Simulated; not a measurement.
## Redistribution: SiH3F + C2H10Si2 → SiH3(SiH3) + C2H7FSi

Species: SiH3F `F[SiH3]`, singlet; C2H10Si2 `CC[SiH2][SiH3]`, singlet; SiH3(SiH3) (disilane), singlet; C2H7FSi `CC[SiH2]F`, singlet. The partners trade F for SiH3; both sit on Si, so the bond types are kept.

Shapes, held fixed at every level: PBE0-D4/def2-TZVP. Flexible molecules stand in one conformer, not always the lowest. Programs: an electronic-structure code. The zero-point and thermal change to 298 K, harmonic and unscaled (PBE0-D4/def2-TZVP), is -0.9 kJ/mol.

(1) Estimate ΔH(298 K) of this reaction.

## Answers

(1) The highest level, CCSD(T)/CBS estimate, gives ΔH(298 K) = -11.5 kJ/mol; the levels span -16.5 to -9.6. The column of differences is taken from that level and isn't an error. No measured value is set beside it here. The CBS estimate extrapolates MP2 from def2-TZVPP and def2-QZVPP and adds CCSD(T) − MP2 in the triple-zeta set, cores frozen.

```tsv
level	kind	ΔH(298 K) (kJ/mol)	less CCSD(T)/CBS estimate
HF/def2-SVP	Hartree–Fock	-16.5	-5.0
SPW92/def2-TZVPP	LDA	-15.6	-4.1
PBE-D4/def2-TZVPP	GGA	-12.9	-1.4
MP2/def2-SVP	perturbation theory	-11.5	0.0
MP2/def2-TZVPP	perturbation theory	-9.6	+1.9
CCSD/def2-SVP	coupled cluster or CI	-13.4	-1.9
CCSD(T)/def2-TZVPP	coupled cluster or CI	-11.5	0.0
CCSD(T)/CBS estimate	coupled cluster or CI	-11.5	0.0
```

Cost: 20 of the runs behind this (inputs of 5 to 14 atoms) took 0.25 s to 3.1 min of wall time each (median 2.9 s), on 2 to 4 threads of AMD EPYC 7R13 or Arm Neoverse V1 (where recorded), plus one NVIDIA H100 GPU for 2 of the runs. Some hosts and some GPUs were shared with other jobs. The program was a development build.
